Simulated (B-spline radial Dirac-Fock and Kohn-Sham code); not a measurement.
**Elastic scattering of 134 eV positrons by the Am atom**

Level of theory: relativistic (Dirac) partial waves in the static field of the Dirac-Fock atom, without polarisation or absorption potentials; an atomic code on a B-spline grid. Below a few hundred eV the neglected polarisation potential matters, most of all at small angles.

```
θ (°)  dσ/dΩ (a₀²/sr)
    5             132
   10            65.9
   15            27.9
   20            12.8
   25            6.90
   30            4.18
   35            2.77
   40            1.97
   45            1.49
   50            1.18
   55           0.959
   60           0.795
   65           0.670
   70           0.572
   75           0.496
   80           0.434
   85           0.385
   90           0.345
   95           0.312
  100           0.284
  105           0.261
  110           0.241
  115           0.224
  120           0.210
  125           0.198
  130           0.188
  135           0.179
  140           0.172
  145           0.166
  150           0.161
  155           0.156
  160           0.153
  165           0.150
  170           0.149
  175           0.148
```

The total elastic cross section is 28.7 a₀², the first transport cross section 4.79 a₀² and the second, weighted with (3/2) sin²θ, 8.12 a₀². The mean deflection is ⟨1 − cos θ⟩ = 0.167, and 4.9 % of the collisions scatter beyond 90°.

Values without a named source are computed, but for edge energies of neutral atoms, which are taken from tables.
